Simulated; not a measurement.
Values are calculated unless marked as measured or tabulated.
Charge is removed step by step from the 7s1/2 level of the radium ion Ra+, starting from [Rn] 7s1. Level of theory: Dirac Kohn-Sham, BLYP, spin-unpolarised, spherical densities, finite nucleus; Fermi nuclear charge, rms radius 5.7211 fm (a radial shooting solver on a logarithmic mesh with Libxc functionals).

| removed (e) | E - E(0) (eV) | eigenvalue (eV) | E minus straight line (eV) |
|---|---|---|---|
| 0 | 0.000 | -7.688 | 0.000 |
| 0.25 | 2.075 | -8.917 | -0.472 |
| 0.5 | 4.461 | -10.175 | -0.634 |
| 0.75 | 7.164 | -11.456 | -0.478 |
| 1 | 10.189 | -12.732 | 0.000 |

Removing the whole electron costs 10.189 eV by Delta-SCF, against 7.688 eV from minus the eigenvalue at the starting occupation. Slater's transition state (half an electron removed) gives 10.175 eV. Integrating minus the eigenvalue over the occupation (Janak's theorem) gives 10.188 eV. The mean slope of the eigenvalue, de/dn, is 5.04 eV per electron. Ionisation energy of Ra+ in the NIST Atomic Spectra Database: 10.147 eV (measured).

Beside tabulated values, note that spin-unpolarised runs miss the spin-polarisation part of the exchange energy of open shells.

Time and hardware: 5 timed runs behind this needed 0.18 to 0.19 s of wall time each (median 0.19 s), on one thread (processor not recorded).
